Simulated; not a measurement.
Reactions of C3H5ClSi, SMILES `C#C[SiH2]CCl`.

Gas-phase electronic energies from the program, PBE0-D4/def2-TZVP geometries. CCSD(T)/CBS is the MP2 limit (def2-TZVPP, def2-QZVPP) plus CCSD(T) − MP2 in def2-TZVPP, frozen cores. This one scheme is used for every species. Functionals use def2-TZVPP. def2 core potentials past Kr. For Sn outer-core shells are correlated without core-valence functions, which leaves a few kJ/mol of doubt a bond. Scalar relativity is left out up to krypton. Each species was taken in one conformer, which may not be the lowest.

```json
{"reaction": "`C#C[SiH2]CCl` + H₂S → `C#C[SiH2]S` + `CCl`", "B2PLYP (eV)": "-0.68"}
{"reaction": "`C#C[SiH2]CCl` + H₂ → `C#C[SiH3]` + `CCl`", "B2PLYP (eV)": "-0.37"}
{"reaction": "`C#C[SiH2]CCl` + NH₃ → `N[SiH2]CCl` + `C#C`", "B2PLYP (eV)": "-0.14"}
{"reaction": "`C#C[SiH2]CCl` + `N[CH2][ZnH]` → `C#C[SiH2]CN` + `Cl[CH2][ZnH]`", "B2PLYP (eV)": "-0.17"}
{"reaction": "`C#C[SiH2]CCl` → `ClCC1=C[SiH2]1`", "B2PLYP (eV)": "0.55"}
{"reaction": "`C#C[SiH2]CCl` + H₂O → `O[SiH2]CCl` + `C#C`", "B2PLYP (eV)": "-0.63"}
{"reaction": "`C#C[SiH2]CCl` + H₂S → `S[SiH2]CCl` + `C#C`", "B2PLYP (eV)": "-0.22"}
{"reaction": "`C#C[SiH2]CCl` + `O[SiH3]` → `O[SiH2]CCl` + `C#C[SiH3]`", "B2PLYP (eV)": "-0.10"}
{"reaction": "`C#C[SiH2]CCl` + `NC(=O)N[SiH3]` → `NC(=O)[SiH2]CCl` + `C#CN[SiH3]`", "B2PLYP (eV)": "1.17"}
{"reaction": "`C#C[SiH2]CCl` + `O[CH2][SnH2][Cl]` → `OC[SiH2]CCl` + `C#[C][SnH2][Cl]`", "B2PLYP (eV)": "0.09"}
```

(1) Give the CCSD(T)/CBS values in the same order. (Estimate.)

Largest T1 diagnostic: 0.014, for `NC(=O)[SiH2]CCl`.

## Answers

(1) Computed: -0.65, -0.28, -0.14, -0.18, 0.53, -0.58, -0.25, -0.10, 1.25, 0.08 eV.

Wall times of runs on species here (2 to 12 atoms): PBE0-D4/def2-TZVPP single point (23 runs), 0.05 to 8.5 s each on 2 to 4 threads, plus one NVIDIA H100 GPU for one of the runs; PBE0-D4/def2-TZVP vibrational analysis (17 runs), 0.15 s to 2.6 min each on 2 to 4 threads. They ran on various AMD EPYC, Arm Neoverse and Intel Xeon processors (where recorded). Some hosts and some GPUs were shared, and the program was a development build.
